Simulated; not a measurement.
Results of a calculation; reference values are marked as such.
Sg45+, configuration [Kr] 4d10 4f14 5s1 (not the ground configuration). Level of theory: scalar-relativistic Kohn-Sham, PBEsol, spin-polarised, spherical densities, point nucleus; open shells are filled with parallel spins first (spin-orbit coupling, left out, can overturn this in heavy ions) (a radial shooting solver on a logarithmic mesh with Libxc functionals).

Normalised radial functions P(r) = r R(r), r in bohr:

```
   r/bohr * 4p up, o 4d up, + 5s down (the largest magnitude, 2.25, reaches the edge; | marks zero, & curves that meet)
0.0008982                             &  +
  0.00117                             &   +
 0.001511                             &   +
 0.001952                             o*  +
 0.002521                             o*   +
 0.003256                             o*   +
 0.004207                             o *  +
 0.005477                             o  *+
 0.007075                             o  +*
  0.00914                             o +   *
  0.01181                             +o      *
  0.01525                          +  |o        *
   0.0197                        +    |  o       *
  0.02545                      +      |   o       *
  0.03314                      +      |      o  *
   0.0428                          +  |    *     o
  0.05529                          *  |  +          o
  0.07142                 *           |       +       o
  0.09226             *               |         +   o
   0.1192                 *           |  +  o
   0.1552                     +o      |  *
   0.2005         o     +             |                  *
    0.259   o                   +     |                          *
   0.3345       o                     |         +           *
   0.4321                o            |           *         +
   0.5582                        o    |   *              +
   0.7268                            o|*      +
   0.9388                             & +
    1.213                             &
    1.567                             &
```

4p up: eigenvalue -3352.6 eV, 2 radial nodes at r = 0.0500, 0.148 bohr, <r> = 0.275 bohr, 90 % of the charge inside 0.394 bohr. 4d up: eigenvalue -2842.4 eV, 1 radial node at r = 0.136 bohr, <r> = 0.281 bohr, 90 % of the charge inside 0.411 bohr. 5s down (empty): eigenvalue -2042.6 eV, 4 radial nodes at r = 0.0115, 0.0496, 0.129, 0.287 bohr, <r> = 0.462 bohr, 90 % of the charge inside 0.643 bohr.

Cost: the run behind this took 0.26 s of wall time on one thread (processor not recorded).
